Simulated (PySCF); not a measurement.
Compound: C5H7ClF (doublet state).
Atom-mapped SMILES: `[CH2:1]=[C:2]([F:3])[C:4]([CH3:5])[CH2:6][Cl:7]` (hydrogens: H8, H9 on C1; H10, H11, H12 on C5; H13, H14 on C6)

Cartesian coordinates in Å at the GFN2-xTB level; atoms count from 1:
```xyz
14
C5H7ClF angstrom
C      2.1571    0.2714   -0.0705
C      1.0438   -0.4843   -0.2686
F      1.2469   -1.6949   -0.8546
C     -0.2835   -0.1895    0.0538
C     -1.4020   -1.0883   -0.3402
C     -0.6335    1.0806    0.7135
Cl    -0.7413    2.4200   -0.5308
H      3.1160   -0.0997   -0.3793
H      2.1058    1.2490    0.3635
H     -1.0407   -1.9645   -0.8701
H     -2.1015   -0.5483   -0.9816
H     -1.9591   -1.4130    0.5409
H      0.1104    1.4200    1.4304
H     -1.6193    1.0409    1.1716
```

The hyperfine couplings belong to this conformer and change with its torsions.

The calculation used PySCF 2.14.0, UKS B3LYP, pcH-1 on C Cl F H, non-relativistic, mean-field spin-orbit, GIAO. The structure is a single GFN2-xTB conformer in the gas phase; no vibrational or solvent corrections. The geometry wasn't refined by DFT: couplings that depend on bond lengths, twists or pyramidal angles can differ widely from those at the functional's own minimum. Stability of the SCF solution: not tested. ⟨S²⟩ is 0.775 where a pure state has 0.75.

(1) Match the computed a_iso(13C) values +60.0, -53.9, +46.7, -22.2, -12.8 MHz with the sites C1; C2; C4; C5; C6.

Answers

(1) 
```json
{"site": "C1", "a_iso (MHz)": "+46.7", "ρ(0) (bohr⁻³)": "+0.0416", "position": "a main spin site", "distance from C4 (Å)": "2.49", "spin population": "+0.60", "largest |T| (MHz)": "89.9"}
{"site": "C2", "a_iso (MHz)": "-53.9", "ρ(0) (bohr⁻³)": "-0.0480", "position": "1 bond from C1", "distance from C4 (Å)": "1.40", "spin population": "-0.22", "largest |T| (MHz)": "29.9"}
{"site": "C4", "a_iso (MHz)": "+60.0", "ρ(0) (bohr⁻³)": "+0.0534", "position": "largest spin population", "distance from C4 (Å)": "0.00", "spin population": "+0.64", "largest |T| (MHz)": "107.9"}
{"site": "C5", "a_iso (MHz)": "-22.2", "ρ(0) (bohr⁻³)": "-0.0198", "position": "1 bond from C4", "distance from C4 (Å)": "1.49", "spin population": "-0.05", "largest |T| (MHz)": "1.9"}
{"site": "C6", "a_iso (MHz)": "-12.8", "ρ(0) (bohr⁻³)": "-0.0113", "position": "1 bond from C4", "distance from C4 (Å)": "1.47", "spin population": "-0.04", "largest |T| (MHz)": "2.1"}
```

ρ(0) is the spin density at the nucleus and T the dipolar tensor; a_iso includes a spin–orbit part; entries for several nuclei are means. The largest Mulliken spin populations are on C4 (+0.64), C1 (+0.60), C2 (-0.22) and Cl7 (+0.07). The angles at C4 add up to 359.9°, so it is planar. Main spin sites, with 60 % or more of the largest population: C1, C4; positions count bonds from the nearest.

β density exceeds α density at some nuclei, such as C2 (-0.0480), C5 (-0.0198) and C6 (-0.0113), spin density in bohr⁻³. In a single determinant that takes different orbitals for the two spins, that is spin polarisation.

Class means assume fast exchange of nuclei equivalent by connectivity; if that motion is slow, each nucleus keeps its own coupling. The three 1H nuclei of mean +51.3 MHz run from 1.7 to 77.0 MHz in the frozen geometry. The 1H value of +12.9 MHz is a mean of couplings from 8.6 to 17.2 MHz in this one geometry, not an average over conformers.

Time and hardware: the PySCF run behind this (14 atoms in its input) took 61 s of wall time on one thread of Arm Neoverse V1, with a peak memory of 1 GiB. The host was shared with other jobs.
